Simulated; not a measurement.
Reactions of CH₅ClFNSi (`N[SiH](F)CCl`).

Gas-phase electronic energies from the program, PBE0-D4/def2-TZVP geometries. CBS: MP2 limit from def2 TZ/QZ plus the TZ coupled-cluster correction, frozen cores. This one scheme is used for every species. Functionals use def2-TZVPP. B3LYP here is the variant with VWN-RPA as its local correlation; programs differ in this. def2 core potentials past Kr. For I, Sn outer-core shells are correlated without core-valence functions, which leaves a few kJ/mol of doubt a bond. Each species was taken in one conformer, which may not be the lowest. Close contacts that the SMILES don't draw, and that count in the energies: Al···F 2.03 Å in `N[SiH](F)[CH2][AlH2]`.

```json
{"reaction": "`N[SiH](F)CCl` + H₂ → `N[SiH2]CCl` + H–F", "CCSD(T)/CBS(def2) (kcal/mol)": "31.9"}
{"reaction": "`N[SiH](F)CCl` → `FCCl` + `N[SiH]`", "CCSD(T)/CBS(def2) (kcal/mol)": "?"}
{"reaction": "`N[SiH](F)CCl` + `[CH3][SnH2][CH2][AlH2]` → `N[SiH](F)[CH2][AlH2]` + `[CH3][SnH2][CH2]Cl`", "CCSD(T)/CBS(def2) (kcal/mol)": "-5.9"}
{"reaction": "`N[SiH](F)CCl` + H₂O → `O[SiH](F)CCl` + NH₃", "CCSD(T)/CBS(def2) (kcal/mol)": "?"}
{"reaction": "`N[SiH](F)CCl` + HI → `ClCI` + `N[SiH2]F`", "CCSD(T)/CBS(def2) (kcal/mol)": "12.1"}
{"reaction": "`N[SiH](F)CCl` + `P[SiH2]Cl` → `N[SiH](F)P` + `ClC[SiH2]Cl`", "CCSD(T)/CBS(def2) (kcal/mol)": "-0.4"}
{"reaction": "`N[SiH](F)CCl` + `N[SiH](O)F` → `N[Si@@H](F)O[Si@@H](N)F` + `CCl`", "CCSD(T)/CBS(def2) (kcal/mol)": "-32.6"}
{"reaction": "`N[SiH](F)CCl` + `C=N` → `C=N[SiH](F)CCl` + NH₃", "CCSD(T)/CBS(def2) (kcal/mol)": "4.2"}
{"reaction": "`N[SiH](F)CCl` + `[AlH3]` → `N[SiH](F)[CH2][AlH2]` + HCl", "CCSD(T)/CBS(def2) (kcal/mol)": "?"}
{"reaction": "`N[SiH](F)CCl` + H₂O → `N[SiH](F)CO` + HCl", "CCSD(T)/CBS(def2) (kcal/mol)": "9.6"}
```

Q: Fill in the missing values. (Best estimate.)

A: The calculation gave: `N[SiH](F)CCl` → `FCCl` + `N[SiH]`: +94.4 kcal/mol; `N[SiH](F)CCl` + H₂O → `O[SiH](F)CCl` + NH₃: -10.6 kcal/mol; `N[SiH](F)CCl` + `[AlH3]` → `N[SiH](F)[CH2][AlH2]` + HCl: -28.6 kcal/mol.

Largest T1 diagnostic: 0.015, for `N[SiH]`.

Wall-clock times of runs on species here (2 to 13 atoms): PBE0-D4/def2-TZVPP single point (26 runs), 0.05 to 19 s each on 2 to 4 threads; CCSD(T)/def2-TZVPP single point (26 runs), 0.1 s to 4.7 min each on 2 to 4 threads, plus one NVIDIA H100 GPU for 2 of the runs; PBE0-D4/def2-TZVP relaxation (25 runs), 0.15 s to 1.8 min each on 2 to 4 threads, plus one NVIDIA H100 GPU for one of the runs; PBE0-D4/def2-TZVP vibrational analysis (20 runs), 0.15 s to 4 min each on 2 to 4 threads. They ran on various AMD EPYC, Arm Neoverse and Intel Xeon processors (where recorded). Some hosts and some GPUs were shared, so the times are rough. The program was a development build.
